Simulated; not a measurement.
C2H4ClFSi, SMILES `F/C(Cl)=C\[SiH3]`, relaxed with RKS PBE-D4/def2-SVP in the Gaussian-basis code of the program from a rough embedded geometry. The force threshold is 0.03 eV/Å; the program also tests the step.

The species carries charge 0 and has multiplicity 1.

Start:

```xyz
9

F     1.284   -1.255    1.093
C     0.852    0.051    1.253
Cl    1.412    1.002    2.602
C    -0.014    0.581    0.275
Si   -0.664   -0.343   -1.092
H    -0.325    1.608    0.427
H    -1.544    0.584   -1.888
H     0.421   -0.765   -2.012
H    -1.422   -1.462   -0.658
```

(1) How much energy does the relaxation release, and in how many steps? (An estimate is asked.)

(2) Which bonds change most? (Best estimate.)

(3) Give the relaxed structure. (An estimate is asked.)

Answers

(1) Computed: 10.65 kcal/mol, in 5 steps, 1 of them rejected.

(2) Computed: C4–Si5 from 1.773 to 1.880 Å; Si5–H9 from 1.419 to 1.504 Å; C2–C4 from 1.409 to 1.344 Å; F1–C2 from 1.385 to 1.338 Å.

(3) The calculation gave: 
```xyz
9

F     1.240   -1.173    1.149
C     0.821    0.095    1.229
Cl    1.485    0.897    2.612
C    -0.011    0.635    0.323
Si   -0.669   -0.342   -1.143
H    -0.295    1.686    0.478
H    -1.591    0.554   -1.921
H     0.450   -0.797   -2.040
H    -1.430   -1.557   -0.687
```
